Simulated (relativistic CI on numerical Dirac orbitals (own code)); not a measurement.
Radial parameters of Fl⁹⁰⁺

Calculated at this level of theory: Dirac-Coulomb-Breit CI, orbitals from a KLI potential per configuration, model QED (radiative potential, 1s self-energy scaled to tabulated hydrogen-like ionisation energies up to Z = 110 and extrapolated), unscaled Slater integrals (own radial code, finite nucleus).

Slater integrals F^k, G^k are unscaled and averaged over j, outside the closed core [Ne]; ζ comes from projecting the Hamiltonian with its Breit term on Σ l·s of the shell.

- 3s²3p⁶3d⁶: F^2(3d,3d) = 1.015e+06, F^4(3d,3d) = 655010, ζ(3d) = 1.7257e+06 cm⁻¹; <r>(3d) = 0.1002, <r^2>(3d) = 0.01165 (bohr units).
- 3s²3p⁵3d⁷: ζ(3p) = 1.6766e+07, F^2(3d,3d) = 1.0145e+06, F^4(3d,3d) = 654640, F^2(3p,3d) = 895440, G^1(3p,3d) = 962470, G^3(3p,3d) = 634820, ζ(3d) = 1.7192e+06 cm⁻¹; <r>(3p) = 0.1069, <r^2>(3p) = 0.0135, <r>(3d) = 0.1003, <r^2>(3d) = 0.01166 (bohr units).
- 3s²3p⁴3d⁸: F^2(3p,3p) = 869130, ζ(3p) = 1.6769e+07, F^2(3d,3d) = 1.0139e+06, F^4(3d,3d) = 654250, F^2(3p,3d) = 895220, G^1(3p,3d) = 962570, G^3(3p,3d) = 634780, ζ(3d) = 1.7126e+06 cm⁻¹; <r>(3p) = 0.1069, <r^2>(3p) = 0.01351, <r>(3d) = 0.1003, <r^2>(3d) = 0.01167 (bohr units).

Give the Racah parameters of the d shell in 3s²3p⁶3d⁶.

B = F²/49 − 5F⁴/441 = 13289 cm⁻¹ and C = 35F⁴/441 = 51985 cm⁻¹.

Averages of the first 10 configurations, taken without configuration mixing, which lowers the lowest level and can move excited configurations by several eV; other configurations of the list can lie among them:

| Configuration | Parity | States | Average energy above the lowest level (eV) |
| --- | --- | --- | --- |
| 3s²3p⁶3d⁶ | even | 210 | 871.6 |
| 3s²3p⁵3d⁷ | odd | 720 | 2848.5 |
| 3s²3p⁴3d⁸ | even | 675 | 4840.1 |
| 3s3p⁶3d⁷ | even | 240 | 5387.7 |
| 3p⁶3d⁸ | even | 45 | 9924.8 |
| 3s²3p⁶3d⁵4s | even | 504 | 5461.5 |
| 3s3p⁵3d⁸ | odd | 540 | 7361.8 |
| 3s²3p⁶3d⁵4p | odd | 1512 | 6433.7 |
| 3s²3p⁶3d⁵4d | even | 2520 | 7205.2 |
| 3s²3p⁴3d⁷4s | even | 3600 | 9402.5 |

Time and hardware: the calculation behind this took 1.9 s on one thread (processor not recorded).
